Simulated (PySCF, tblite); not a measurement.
Parent: `[O:1]=[CH:2][c:3]1[cH:4][cH:5][n:6][n:7]1[CH:8]1[CH2:9][CH2:10]1` with O1–C2–C3–C4 180°, N6–N7–C8–C9 -34°, C7H8N2O.

The geometries are computed with GFN2-xTB (gas phase). One conformer each, not checked by frequencies here.

| coordinate of the parent | value |
| --- | --- |
| O1=C2 | 1.210 Å |
| C2–C3 | 1.441 Å |
| C3–C4 | 1.398 Å |
| C4–C5 | 1.388 Å |
| C5–N6 | 1.328 Å |
| N6–N7 | 1.314 Å |
| N7–C8 | 1.419 Å |
| C8–C9 | 1.502 Å |
| C9–C10 | 1.495 Å |
| C3–N7 | 1.364 Å |
| C8–C10 | 1.502 Å |
| O1–C2–C3 | 127.0° |
| C2–C3–C4 | 128.0° |
| C2–C3–N7 | 126.2° |
| C4–C3–N7 | 105.7° |
| C3–C4–C5 | 104.8° |
| C4–C5–N6 | 110.7° |
| C5–N6–N7 | 107.0° |
| N6–N7–C8 | 120.9° |
| C3–N7–N6 | 111.8° |
| C3–N7–C8 | 127.3° |
| N7–C8–C9 | 118.1° |
| N7–C8–C10 | 118.0° |
| C9–C8–C10 | 59.7° |
| C8–C9–C10 | 60.2° |
| C8–C10–C9 | 60.2° |

Task: How does the shared frame change in `[SiH3:1][c:2]1[cH:3][cH:4][n:5][n:6]1[CH:7]1[CH2:8][CH2:9]1` with N5–N6–C7–C8 -43°, C6H10N2Si? Atoms pair as C3 = C2, C4 = C3, C5 = C4, N6 = N5, N7 = N6, C8 = C7, C9 = C8, C10 = C9 (parent first).

Result: 
| parent | relative | value in the relative | change |
| --- | --- | --- | --- |
| C3–C4 | C2–C3 | 1.388 Å | -0.010 |
| C4–C5 | C3–C4 | 1.394 Å | +0.006 |
| C5–N6 | C4–N5 | 1.322 Å | -0.006 |
| N6–N7 | N5–N6 | 1.326 Å | +0.012 |
| N7–C8 | N6–C7 | 1.419 Å | 0.000 |
| C8–C9 | C7–C8 | 1.503 Å | +0.001 |
| C9–C10 | C8–C9 | 1.498 Å | +0.003 |
| C3–N7 | C2–N6 | 1.357 Å | -0.007 |
| C8–C10 | C7–C9 | 1.500 Å | -0.002 |
| C4–C3–N7 | C3–C2–N6 | 105.2° | -0.5 |
| C3–C4–C5 | C2–C3–C4 | 105.5° | +0.7 |
| C4–C5–N6 | C3–C4–N5 | 110.6° | -0.1 |
| C5–N6–N7 | C4–N5–N6 | 106.1° | -0.9 |
| N6–N7–C8 | N5–N6–C7 | 120.3° | -0.6 |
| C3–N7–N6 | C2–N6–N5 | 112.6° | +0.8 |
| C3–N7–C8 | C2–N6–C7 | 127.1° | -0.2 |
| N7–C8–C9 | N6–C7–C8 | 118.8° | +0.7 |
| N7–C8–C10 | N6–C7–C9 | 118.7° | +0.7 |
| C9–C8–C10 | C8–C7–C9 | 59.9° | +0.2 |
| C8–C9–C10 | C7–C8–C9 | 60.0° | -0.2 |
| C8–C10–C9 | C7–C9–C8 | 60.2° | 0.0 |

Of the parent's bonds, N6–N7 changes most (+0.012 Å). Bonds of the relative outside the shared frame: Si1–C2 1.868 Å.

Task: How does the shared frame change in `[Cl:1][c:2]1[cH:3][cH:4][n:5][n:6]1[CH:7]1[CH2:8][CH2:9]1` with N5–N6–C7–C8 35°, C6H7ClN2? Atoms pair as C3 = C2, C4 = C3, C5 = C4, N6 = N5, N7 = N6, C8 = C7, C9 = C8, C10 = C9 (parent first).

Result: 
| parent | relative | value in the relative | change |
| --- | --- | --- | --- |
| C3–C4 | C2–C3 | 1.379 Å | -0.019 |
| C4–C5 | C3–C4 | 1.399 Å | +0.011 |
| C5–N6 | C4–N5 | 1.319 Å | -0.009 |
| N6–N7 | N5–N6 | 1.330 Å | +0.016 |
| N7–C8 | N6–C7 | 1.421 Å | +0.002 |
| C8–C9 | C7–C8 | 1.500 Å | -0.002 |
| C9–C10 | C8–C9 | 1.497 Å | +0.002 |
| C3–N7 | C2–N6 | 1.352 Å | -0.012 |
| C8–C10 | C7–C9 | 1.500 Å | -0.002 |
| C4–C3–N7 | C3–C2–N6 | 107.7° | +2.0 |
| C3–C4–C5 | C2–C3–C4 | 103.8° | -1.0 |
| C4–C5–N6 | C3–C4–N5 | 111.2° | +0.5 |
| C5–N6–N7 | C4–N5–N6 | 106.6° | -0.4 |
| N6–N7–C8 | N5–N6–C7 | 121.4° | +0.5 |
| C3–N7–N6 | C2–N6–N5 | 110.8° | -1.0 |
| C3–N7–C8 | C2–N6–C7 | 127.8° | +0.5 |
| N7–C8–C9 | N6–C7–C8 | 118.3° | +0.2 |
| N7–C8–C10 | N6–C7–C9 | 118.4° | +0.4 |
| C9–C8–C10 | C8–C7–C9 | 59.9° | +0.2 |
| C8–C9–C10 | C7–C8–C9 | 60.1° | -0.1 |
| C8–C10–C9 | C7–C9–C8 | 60.1° | -0.1 |

Of the parent's bonds, C3–C4 changes most (-0.019 Å). Bonds of the relative outside the shared frame: Cl1–C2 1.707 Å. Point group Cs → Cs.

Task: How does the shared frame change in `[CH:1]#[C:2][c:3]1[cH:4][cH:5][n:6][n:7]1[CH:8]1[CH2:9][CH2:10]1` with N6–N7–C8–C9 35°, C8H8N2? Atoms pair as C2 = C2, C3 = C3, C4 = C4, C5 = C5, N6 = N6, N7 = N7, C8 = C8, C9 = C9, C10 = C10 (parent first).

Result: 
```
   parent   relative  value in the relative  change
    C2–C3      C2–C3                1.402 Å  -0.039
    C3–C4      C3–C4                1.389 Å  -0.009
    C4–C5      C4–C5                1.395 Å  +0.007
    C5–N6      C5–N6                1.322 Å  -0.006
    N6–N7      N6–N7                1.325 Å  +0.011
    N7–C8      N7–C8                1.419 Å   0.000
    C8–C9      C8–C9                1.501 Å  -0.001
   C9–C10     C9–C10                1.498 Å  +0.003
    C3–N7      C3–N7                1.359 Å  -0.005
   C8–C10     C8–C10                1.501 Å  -0.001
 C2–C3–C4   C2–C3–C4                 130.3°    +2.3
 C2–C3–N7   C2–C3–N7                 123.4°    -2.8
 C4–C3–N7   C4–C3–N7                 106.3°    +0.6
 C3–C4–C5   C3–C4–C5                 104.4°    -0.4
 C4–C5–N6   C4–C5–N6                 111.2°    +0.5
 C5–N6–N7   C5–N6–N7                 106.3°    -0.7
 N6–N7–C8   N6–N7–C8                 121.7°    +0.8
 C3–N7–N6   C3–N7–N6                 111.7°    -0.1
 C3–N7–C8   C3–N7–C8                 126.6°    -0.7
 N7–C8–C9   N7–C8–C9                 118.7°    +0.6
N7–C8–C10  N7–C8–C10                 118.7°    +0.7
C9–C8–C10  C9–C8–C10                  59.9°    +0.2
C8–C9–C10  C8–C9–C10                  60.1°    -0.1
C8–C10–C9  C8–C10–C9                  60.1°    -0.1
```

Of the parent's bonds, C2–C3 changes most (-0.039 Å). Bonds of the relative outside the shared frame: C1≡C2 1.201 Å. Point group Cs → Cs.

Task: How does the shared frame change in `[CH3:1][S:2][c:3]1[cH:4][cH:5][n:6][n:7]1[CH:8]1[CH2:9][CH2:10]1` with C1–S2–C3–C4 2°, N6–N7–C8–C9 36°, C7H10N2S? Atoms pair as C3 = C3, C4 = C4, C5 = C5, N6 = N6, N7 = N7, C8 = C8, C9 = C9, C10 = C10 (parent first).

Result: 
```json
{"parent": "C3–C4", "relative": "C3–C4", "value in the relative": "1.383 Å", "change": "-0.015"}
{"parent": "C4–C5", "relative": "C4–C5", "value in the relative": "1.398 Å", "change": "+0.010"}
{"parent": "C5–N6", "relative": "C5–N6", "value in the relative": "1.319 Å", "change": "-0.009"}
{"parent": "N6–N7", "relative": "N6–N7", "value in the relative": "1.332 Å", "change": "+0.018"}
{"parent": "N7–C8", "relative": "N7–C8", "value in the relative": "1.420 Å", "change": "+0.001"}
{"parent": "C8–C9", "relative": "C8–C9", "value in the relative": "1.500 Å", "change": "-0.002"}
{"parent": "C9–C10", "relative": "C9–C10", "value in the relative": "1.498 Å", "change": "+0.003"}
{"parent": "C3–N7", "relative": "C3–N7", "value in the relative": "1.352 Å", "change": "-0.012"}
{"parent": "C8–C10", "relative": "C8–C10", "value in the relative": "1.499 Å", "change": "-0.003"}
{"parent": "C4–C3–N7", "relative": "C4–C3–N7", "value in the relative": "106.9°", "change": "+1.2"}
{"parent": "C3–C4–C5", "relative": "C3–C4–C5", "value in the relative": "104.1°", "change": "-0.7"}
{"parent": "C4–C5–N6", "relative": "C4–C5–N6", "value in the relative": "111.3°", "change": "+0.6"}
{"parent": "C5–N6–N7", "relative": "C5–N6–N7", "value in the relative": "106.2°", "change": "-0.8"}
{"parent": "N6–N7–C8", "relative": "N6–N7–C8", "value in the relative": "121.4°", "change": "+0.5"}
{"parent": "C3–N7–N6", "relative": "C3–N7–N6", "value in the relative": "111.5°", "change": "-0.3"}
{"parent": "C3–N7–C8", "relative": "C3–N7–C8", "value in the relative": "127.1°", "change": "-0.2"}
{"parent": "N7–C8–C9", "relative": "N7–C8–C9", "value in the relative": "118.5°", "change": "+0.4"}
{"parent": "N7–C8–C10", "relative": "N7–C8–C10", "value in the relative": "118.6°", "change": "+0.6"}
{"parent": "C9–C8–C10", "relative": "C9–C8–C10", "value in the relative": "59.9°", "change": "+0.2"}
{"parent": "C8–C9–C10", "relative": "C8–C9–C10", "value in the relative": "60.0°", "change": "-0.2"}
{"parent": "C8–C10–C9", "relative": "C8–C10–C9", "value in the relative": "60.1°", "change": "-0.1"}
```

Of the parent's bonds, N6–N7 changes most (+0.018 Å). Bonds of the relative outside the shared frame: C1–S2 1.813, S2–C3 1.751 Å.

Task: How does the shared frame change in `[CH2:1]=[CH:2][c:3]1[cH:4][cH:5][n:6][n:7]1[CH:8]1[CH2:9][CH2:10]1` with C1–C2–C3–C4 1°, N6–N7–C8–C9 -26°, C8H10N2? Atoms pair as C2 = C2, C3 = C3, C4 = C4, C5 = C5, N6 = N6, N7 = N7, C8 = C8, C9 = C9, C10 = C10 (parent first).

Result: 
```json
{"parent": "C2–C3", "relative": "C2–C3", "value in the relative": "1.441 Å", "change": "0.000"}
{"parent": "C3–C4", "relative": "C3–C4", "value in the relative": "1.389 Å", "change": "-0.009"}
{"parent": "C4–C5", "relative": "C4–C5", "value in the relative": "1.395 Å", "change": "+0.007"}
{"parent": "C5–N6", "relative": "C5–N6", "value in the relative": "1.321 Å", "change": "-0.007"}
{"parent": "N6–N7", "relative": "N6–N7", "value in the relative": "1.328 Å", "change": "+0.014"}
{"parent": "N7–C8", "relative": "N7–C8", "value in the relative": "1.421 Å", "change": "+0.002"}
{"parent": "C8–C9", "relative": "C8–C9", "value in the relative": "1.496 Å", "change": "-0.006"}
{"parent": "C9–C10", "relative": "C9–C10", "value in the relative": "1.497 Å", "change": "+0.002"}
{"parent": "C3–N7", "relative": "C3–N7", "value in the relative": "1.362 Å", "change": "-0.002"}
{"parent": "C8–C10", "relative": "C8–C10", "value in the relative": "1.505 Å", "change": "+0.003"}
{"parent": "C2–C3–C4", "relative": "C2–C3–C4", "value in the relative": "131.7°", "change": "+3.7"}
{"parent": "C2–C3–N7", "relative": "C2–C3–N7", "value in the relative": "122.6°", "change": "-3.6"}
{"parent": "C4–C3–N7", "relative": "C4–C3–N7", "value in the relative": "105.7°", "change": "0.0"}
{"parent": "C3–C4–C5", "relative": "C3–C4–C5", "value in the relative": "105.0°", "change": "+0.2"}
{"parent": "C4–C5–N6", "relative": "C4–C5–N6", "value in the relative": "111.0°", "change": "+0.3"}
{"parent": "C5–N6–N7", "relative": "C5–N6–N7", "value in the relative": "106.2°", "change": "-0.8"}
{"parent": "N6–N7–C8", "relative": "N6–N7–C8", "value in the relative": "121.0°", "change": "+0.1"}
{"parent": "C3–N7–N6", "relative": "C3–N7–N6", "value in the relative": "112.1°", "change": "+0.3"}
{"parent": "C3–N7–C8", "relative": "C3–N7–C8", "value in the relative": "126.9°", "change": "-0.4"}
{"parent": "N7–C8–C9", "relative": "N7–C8–C9", "value in the relative": "118.0°", "change": "-0.1"}
{"parent": "N7–C8–C10", "relative": "N7–C8–C10", "value in the relative": "118.6°", "change": "+0.6"}
{"parent": "C9–C8–C10", "relative": "C9–C8–C10", "value in the relative": "59.8°", "change": "+0.1"}
{"parent": "C8–C9–C10", "relative": "C8–C9–C10", "value in the relative": "60.4°", "change": "+0.2"}
{"parent": "C8–C10–C9", "relative": "C8–C10–C9", "value in the relative": "59.8°", "change": "-0.4"}
```

Of the parent's bonds, N6–N7 changes most (+0.014 Å). Bonds of the relative outside the shared frame: C1=C2 1.329 Å. Point group Cs → C1.
